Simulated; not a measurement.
A nudged elastic band was laid between two geometries of CH4OZn + H2 (9 atoms, charge 0, multiplicity 1).

Level of theory: UKS PBE0-D4/def2-SVP.

```yaml
movable_images: 9
climbing_image: yes
spring: 5.0 eV/Å²
optimiser: quadratic models (default)
start_path: through a guess of the saddle point
force_threshold: 0.05 eV/Å
iteration_limit: 60
end_points: relaxed
```

Initial state:

```xyz
9
Properties=species:S:1:pos:R:3
Zn 0.550 0.126 -0.187
O 0.029 0.939 -1.689
C 1.127 -0.863 1.362
H -2.252 0.592 -1.517
H -3.005 0.530 -1.390
H -0.180 1.875 -1.616
H 2.203 -1.091 1.308
H 0.947 -0.293 2.287
H 0.581 -1.816 1.442
```

Final state:

```xyz
9
Properties=species:S:1:pos:R:3
Zn -0.945 -0.499 0.068
O -0.378 1.305 -1.126
C 0.736 -0.730 1.057
H -0.855 1.451 -1.951
H -2.387 -0.678 -0.524
H 0.553 1.469 -1.315
H 1.602 -0.828 0.378
H 0.941 0.135 1.713
H 0.732 -1.626 1.698
```

(1) Which bonds break or form, and what moves?

(2) Give the energies along the band, and the barrier.

(3) What is the geometry of the highest image?

(4) What are the harmonic wavenumbers there?

Answers

(1) Bonds broken: H4–H5. Bonds formed: Zn1–H5, O2–H4. CH4OZn + H2 becomes CH6OZn.

(2) It converged. The highest image is number 5 of 0 to 10, 0.80 eV above the first end and 0.93 eV above the last; the last end lies 0.13 eV below the first. A vibrational analysis at the climbing image gives one clearly imaginary mode, 1086i cm⁻¹: a first-order saddle point. The orbitals were unrestricted but ended closed-shell.

| image | path coordinate (Å) | energy (eV) | H4–H5 (Å) | Zn1–H5 (Å) | O2–H4 (Å) |
| --- | --- | --- | --- | --- | --- |
| 0 | 0.00 | 0.00 | 0.77 | 3.78 | 2.31 |
| 1 | 0.49 | 0.00 | 0.77 | 3.56 | 2.34 |
| 2 | 0.98 | 0.02 | 0.77 | 3.27 | 2.32 |
| 3 | 1.47 | 0.09 | 0.77 | 2.76 | 2.08 |
| 4 | 1.97 | 0.36 | 0.80 | 2.28 | 1.74 |
| 5 | 2.46 | 0.80 | 1.00 | 1.91 | 1.29 |
| 6 | 3.04 | 0.14 | 1.57 | 1.64 | 0.99 |
| 7 | 3.62 | -0.05 | 2.04 | 1.59 | 0.97 |
| 8 | 4.20 | -0.10 | 2.47 | 1.58 | 0.97 |
| 9 | 4.78 | -0.12 | 2.90 | 1.57 | 0.96 |
| 10 | 5.36 | -0.13 | 2.99 | 1.57 | 0.96 |

(3) 
```xyz
9
Properties=species:S:1:pos:R:3
Zn -0.172 -0.037 -0.193
O -0.340 1.091 -1.784
C 0.879 -0.822 1.244
H -1.471 0.640 -1.357
H -1.994 0.024 -0.765
H -0.174 2.041 -1.756
H 1.924 -0.972 0.932
H 0.881 -0.167 2.130
H 0.468 -1.797 1.549
```

(4) 1086i, 12, 138, 154, 377, 510, 589, 641, 694, 717, 789, 1194, 1338, 1429, 1431, 1693, 1914, 3058, 3162, 3169, 3871 cm⁻¹.

Time of the run: 3.1 min on 2 threads of AMD EPYC 9R45 96-Core Processor (Zen 5), on a shared host, peak memory 0.27 GiB.
